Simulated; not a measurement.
The structure below was handed to an optimiser as a first guess. SiCF6, start arrangement: two monomers face to face.

```xyz
8

Si     0.0000     0.0000    -1.4350
C      0.0000     0.0000     1.4350
F      1.6800     0.0000    -1.4350
F     -0.8400     1.4549    -1.4350
F     -0.8400    -1.4549    -1.4350
F      0.6650     1.1518     1.4350
F     -1.3300     0.0000     1.4350
F      0.6650    -1.1518     1.4350
```
Charge 0, spin multiplicity 1.

Method: PBE-D3(BJ)/def2-TZVP, restricted.

After 9 energy evaluations the energy has fallen by 554.7 kJ/mol and the atoms rearrange to a network that is three-dimensional, 7 bonds (1 C with 4 neighbours, 6 F with 1 neighbour, 1 Si with 4 neighbours), SMILES FC(F)(F)[Si](F)(F)F. Against the start: Newly counted as bonds: Si1–C2 (2.87 → 1.92 Å). The end point (C3v): minimum.

Final geometry:
```xyz
8

Si     0.0000     0.0000    -0.9500
C      0.0000     0.0000     0.9731
F      1.4956     0.0000    -1.4737
F     -0.7478     1.2952    -1.4737
F     -0.7478    -1.2952    -1.4737
F      0.6335     1.0973     1.4660
F     -1.2671     0.0000     1.4660
F      0.6335    -1.0973     1.4660
```

Bonds are judged by distance (1.2 times the sum of covalent radii, 1.32 for bridging hydrogen, 1.5 where pieces are held stiffly; atoms across a flat four-ring of two O, N, S or halogen bridges, and doubly bridged s-block atoms, are not joined).
